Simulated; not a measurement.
Energy difference 3 R1 → 4 P1, each structure at its B3LYP-D3(BJ)/def2-TZVP stationary point, reached from a drawn start (curvature not checked).
P1, H6Si3 (SMILES [SiH2]1[SiH2][SiH2]1) (charge 0, multiplicity 1, Z-matrix in Å and degrees):
```
Si
H 1 1.4795
H 1 1.4795 2 112.73
Si 1 2.3374 2 118.66 3 -145.26
H 4 1.4795 1 118.66 2 0.00
H 4 1.4795 5 112.74 1 -145.26
Si 1 2.3374 2 118.66 3 145.26
H 7 1.4795 1 118.66 2 0.00
H 7 1.4795 8 112.74 1 145.26
```
R1, H8Si4 (SMILES [SiH2]1[SiH2][SiH2][SiH2]1) (charge 0, multiplicity 1):
```xyz
12

Si     1.6781     0.0000     0.0000
H      2.5451     0.0000     1.2058
H      2.5451     0.0000    -1.2058
Si     0.0000     1.6781     0.0000
H      0.0000     2.5451     1.2058
H      0.0000     2.5451    -1.2058
Si    -1.6781     0.0000     0.0000
H     -2.5451     0.0000     1.2058
H     -2.5451     0.0000    -1.2058
Si     0.0000    -1.6781     0.0000
H      0.0000    -2.5451     1.2058
H      0.0000    -2.5451    -1.2058
```

P less R. No zero-point or thermal terms. R1 is the flat ring, kept from its symmetric start; cyclotetrasilane's minimum is puckered and lies lower, so these energies are not those from the relaxed ring.

Correlated levels freeze the cores.

Programs: an electronic-structure code with Gaussian orbitals. Each number belongs to the level named beside it.

Total energies in hartree:

| structure | PBE/def2-TZVPP | r2SCAN/def2-TZVPP | CCSD(T)/cc-pV(T+d)Z |
|---|---|---|---|
| P1 | -871.606597 | -871.982389 | -870.726890 |
| R1 | -1162.190105 | -1162.691976 | -1161.021675 |

**Question.** Work out the reaction energy at each level in kcal/mol (1 hartree = 627.50947 kcal/mol), and say how far PBE/def2-TZVPP lies from CCSD(T)/cc-pV(T+d)Z.

**Answer.** 
- PBE/def2-TZVPP: 4 × (-871.606597) − 3 × (-1162.190105) = 0.143927 hartree = 90.32 kcal/mol
- r2SCAN/def2-TZVPP: 4 × (-871.982389) − 3 × (-1162.691976) = 0.146372 hartree = 91.85 kcal/mol
- CCSD(T)/cc-pV(T+d)Z: 4 × (-870.726890) − 3 × (-1161.021675) = 0.157465 hartree = 98.81 kcal/mol
PBE/def2-TZVPP less CCSD(T)/cc-pV(T+d)Z: -8.49 kcal/mol. CCSD(T)/cc-pV(T+d)Z is the level counted from, the highest shown, and no exact or measured value.
